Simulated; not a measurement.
Consider the substitution at a C–C bond: `CC[O][In]([F])[F]` + `C=C(O)C=N` → `C=C(C=N)OC` + `C[O][In]([F])[F]`.

Computed with an electronic-structure code on PBE0-D4/def2-TZVP structures; ΔE is electronic, products minus reactants. CCSD(T)/CBS is the MP2 limit (def2-TZVPP, def2-QZVPP) plus CCSD(T) − MP2 in def2-TZVPP, frozen cores. def2 core potentials past Kr. For In outer-core shells are correlated without core-valence functions, which leaves a few kJ/mol of doubt a bond. Each species was taken in one conformer, which may not be the lowest.

```tsv
level	ΔE (eV)
MP2/def2-TZVPP	1.04
SCS-MP2/def2-TZVPP	0.95
```

What does CCSD(T)/CBS give? (Best estimate.)

The calculation gave: +1.03 eV. The listed levels differ from it by 0.01, -0.08 eV.

Largest T1 diagnostic among the species: 0.017.

At CCSD(T), def2-SVP lies −0.06 eV from the extrapolated value and def2-TZVPP −0.05 eV. Leaving LDA and LC-ωPBE aside and taking each functional with its dispersion term where it has one, the values, not all of them listed here, spread over 0.14 eV, from BHLYP-D4 to PBE-D4. LDA lies +0.17 eV from PBE without D4.

CCSD(T)/CBS has its own doubt, a few kJ/mol and more with outer-core shells, so smaller differences from it don't rank the levels.

Wall times of runs on species here (8 to 13 atoms): LC-wPBE/def2-TZVPP single point (4 runs), 3.1 to 3.4 s each; CCSD(T)/def2-TZVPP single point (4 runs), 2.8 to 9.4 min each. They ran on 2 to 4 threads of Arm Neoverse V1 or Arm Neoverse V2 (where recorded). Some hosts were shared with other jobs. The program was a development build.
